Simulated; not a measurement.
Reaction (ligand exchange at a Ga–O bond): `CC[O][GaH2]` + H₂Se → `[GaH2][SeH]` + ethanol

Gas-phase electronic energies from the program, PBE0-D4/def2-TZVP geometries. CBS: MP2 limit from def2 TZ/QZ plus the TZ coupled-cluster correction, frozen cores. DFT in def2-TZVPP. For Ga, Se outer-core shells are correlated without core-valence functions, which leaves a few kJ/mol of doubt a bond. Scalar relativity is left out up to krypton. Each species was taken in one conformer, which may not be the lowest.

```tsv
species	RPA@PBE/def2-TZVPP energy (Eh)
`CC[O][GaH2]`	-2079.26354
H₂Se	-2401.44234
`[GaH2][SeH]`	-4325.62154
`CCO`	-155.10197
```

Problem. Work out ΔE.

Solution. ΔE = (-4325.62154) + (-155.10197) − (-2079.26354) − (-2401.44234) = -0.01763 Eh = -0.48 eV. CCSD(T)/CBS gives -0.57 eV.

Largest T1 diagnostic among the species: 0.014.

From r2SCAN to r2SCAN0 (25 % exact exchange), in def2-TZVPP and without D4, ΔE moves by −0.06 eV. At CCSD(T), def2-SVP lies +0.14 eV from the extrapolated value and def2-TZVPP +0.04 eV.

Wall times of runs on species here (3 to 11 atoms): PBE0-D4/def2-TZVPP single point (4 runs), 0.56 to 3 s each; PBE0-D4/def2-TZVP vibrational analysis (4 runs), 4.5 s to 2.6 min each. They ran on 2 to 4 threads of AMD EPYC 7R13 (where recorded). Some hosts were shared, so the times are rough. The program was a development build.
